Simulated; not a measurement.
A set of 12 reactions (group exchange), with CCSD(T)/CBS values in kJ/mol:

| reaction | ΔE |
| --- | --- |
| `[OH][Sc]([OH])[F]` + `[SiH3]O/C=C\Br` → `[OH][Sc]([OH])[O][SiH3]` + `F/C=C/Br` | 40.4 |
| `CC(F)OCO` + `CF` → `CC(F)OCCF` + H₂O | -30.1 |
| `CB(O)F` + `[InH3]` → `O[B](F)[InH2]` + CH₄ | 21.9 |
| `C[Se]B1CO1` + `[Cl][AlH][Cl]` → `C[Se][Al]([Cl])[Cl]` + `B1CO1` | -53.3 |
| `F[SiH](S)[GeH3]` + `C=C` → `C=C[SiH](F)[GeH3]` + H₂S | 60.7 |
| `CCB(C)F` + BH₃ → `BCB(C)F` + CH₄ | -79.2 |
| `OC(F)([SiH3])CF` + `CC1(F)BO1` → `FC1([SiH3])BO1` + `CC(O)(F)CF` | -16.1 |
| `BC[O][AlH][Cl]` + `[CH3][GeH2][CH3]` → `B[CH2][GeH2][CH3]` + `C[O][AlH][Cl]` | -25.4 |
| `C=C([SiH3])[O][AlH][F]` + CH₃SH → `[F][AlH][CH2]S` + `C=C(O)[SiH3]` | 140.9 |
| `O=[CH][GeH2][SeH]` + `CC[SiH3]` → `[SiH3]CC[SeH]` + `O=[CH][GeH3]` | 104.0 |
| `ClB[TeH]` + CH₃OH → `OCBCl` + H₂Te | 56.7 |
| `C[SiH2][AlH][OH]` + `CCl` → `C[SiH2][AlH][CH2]Cl` + H₂O | 126.7 |

Gas-phase electronic energies from the program, PBE0-D4/def2-TZVP geometries. CCSD(T)/CBS is the MP2 limit (def2-TZVPP, def2-QZVPP) plus CCSD(T) − MP2 in def2-TZVPP, frozen cores. This one scheme is used for every species. Double bonds are as drawn, so ΔE can hold a change between cis and trans. Functionals use def2-TZVPP. B3LYP here is the variant with VWN-RPA as its local correlation; programs differ in this. Elements past krypton have def2 core potentials. For Br, Ge, In, Sc, Se, Te outer-core shells are correlated without core-valence functions, which leaves a few kJ/mol of doubt a bond. Scalar relativity is left out up to krypton. Each species was taken in one conformer, which may not be the lowest. Close contacts that the SMILES don't draw, and that count in the energies: Cl···Al 2.46 Å in `C[SiH2][AlH][CH2]Cl`.

Task: Give the mean, mean absolute and largest difference (level minus CCSD(T)/CBS, kJ/mol) for: PBE-D4, r2SCAN-D4, PBE0-D4, B3LYP-D4, ωB97X-V, ωB97M-V, PBE, PBE0, HF/def2-TZVPP, MP2/def2-TZVPP, SCS-MP2/def2-TZVPP, CCSD/def2-TZVPP, CCSD(T)/def2-TZVPP, MP2/def2-QZVPP. (Estimate.)

Result: Computed: 
```
             level  mean  mean absolute  largest
            PBE-D4   0.0            6.2     11.6
         r2SCAN-D4   1.7            4.3    -10.0
           PBE0-D4   0.8            4.8      9.3
          B3LYP-D4   2.8            4.5      8.9
           ωB97X-V   2.3            4.5    -11.5
           ωB97M-V   0.8            3.9    -13.0
               PBE   0.7            6.2    -12.9
              PBE0   1.5            4.8      8.8
     HF/def2-TZVPP   7.7           10.9     28.9
    MP2/def2-TZVPP   1.8            2.7      7.4
SCS-MP2/def2-TZVPP   2.9            3.6      9.9
   CCSD/def2-TZVPP   1.8            3.6      7.5
CCSD(T)/def2-TZVPP   1.0            2.3      5.9
    MP2/def2-QZVPP   1.3            2.5      6.8
```

The largest T1 diagnostic in the set is 0.016, for `[OH][Sc]([OH])[F]` (customary mark 0.02).

CCSD(T)/CBS is a level of theory with its own doubt, and the functionals carry their triple-zeta basis error, so these figures describe this set and don't rank the functionals.

Wall times of runs on species here (3 to 15 atoms): PBE-D4/def2-TZVPP single point (46 runs), 0.2 to 4 s each on 2 to 4 threads, plus one NVIDIA H100 GPU for 3 of the runs; B3LYP-D4/def2-TZVPP single point (46 runs), 0.25 to 9 s each on 2 to 4 threads, plus one NVIDIA H100 GPU for 3 of the runs; B97M-V/def2-TZVPP single point (34 runs), 0.55 to 14 s each on 2 to 4 threads, plus one NVIDIA H100 GPU for one of the runs; CCSD(T)/def2-QZVPP single point (14 runs), 1.4 s to 2.6 min each on 2 to 4 threads, plus one NVIDIA H100 GPU for 3 of the runs; PBE0-D4/def2-TZVP relaxation (46 runs), 0.6 s to 3.4 min each on 2 to 4 threads, plus one NVIDIA H100 GPU for 3 of the runs; PBE0-D4/def2-TZVP vibrational analysis (34 runs), 0.8 s to 4.2 min each on 2 to 4 threads, plus one NVIDIA H100 GPU for one of the runs. They ran on various AMD EPYC, Arm Neoverse and Intel Xeon processors (where recorded). Some hosts and some GPUs were shared, and the program was a development build.
